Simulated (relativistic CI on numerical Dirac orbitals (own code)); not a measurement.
## Slater and spin-orbit integrals, Ts¹¹³⁺

These numbers are calculated, not measured: Dirac-Coulomb-Breit CI, separate exchange-only KLI orbitals for each configuration, model QED, unscaled Slater integrals (own radial code, finite nucleus).

Slater integrals F^k, G^k are unscaled and averaged over j, outside the closed core 1s2; ζ comes from projecting the Hamiltonian with its Breit term on Σ l·s of the shell.

- 2s 2p: G^1(2s,2p) = 2.8449e+06, ζ(2p) = 8.047e+07 cm⁻¹; <r>(2s) = 0.03569, <r^2>(2s) = 0.001582, <r>(2p) = 0.03589, <r^2>(2p) = 0.001645 (bohr units).
- 2p2: F^2(2p,2p) = 2.417e+06, ζ(2p) = 8.052e+07 cm⁻¹; <r>(2p) = 0.03591, <r^2>(2p) = 0.001647 (bohr units).
- 2p 3s: ζ(2p) = 8.1094e+07, G^1(2p,3s) = 323690 cm⁻¹; <r>(2p) = 0.03584, <r^2>(2p) = 0.001641, <r>(3s) = 0.08907, <r^2>(3s) = 0.009244 (bohr units).

Averages of the first 10 configurations, taken without configuration mixing, which lowers the lowest level and can move excited configurations by several eV; other configurations of the list can lie among them:

```json
{"Configuration": "2s2", "Parity": "even", "States": "1", "Average energy above the lowest level (eV)": "27.2"}
{"Configuration": "2s 2p", "Parity": "odd", "States": "12", "Average energy above the lowest level (eV)": "10180.3"}
{"Configuration": "2p2", "Parity": "even", "States": "15", "Average energy above the lowest level (eV)": "20461.7"}
{"Configuration": "2p 3s", "Parity": "odd", "States": "12", "Average energy above the lowest level (eV)": "46496.6"}
{"Configuration": "2s 3s", "Parity": "even", "States": "4", "Average energy above the lowest level (eV)": "36243.8"}
{"Configuration": "2p 3p", "Parity": "even", "States": "36", "Average energy above the lowest level (eV)": "49511.4"}
{"Configuration": "2s 3p", "Parity": "odd", "States": "12", "Average energy above the lowest level (eV)": "39276.4"}
{"Configuration": "2s 3d", "Parity": "even", "States": "20", "Average energy above the lowest level (eV)": "41317.6"}
{"Configuration": "2s 4s", "Parity": "even", "States": "4", "Average energy above the lowest level (eV)": "48133.9"}
{"Configuration": "2s 4p", "Parity": "odd", "States": "12", "Average energy above the lowest level (eV)": "49374.3"}
```

The calculation behind this took 1.3 s of wall time on one thread (processor not recorded).
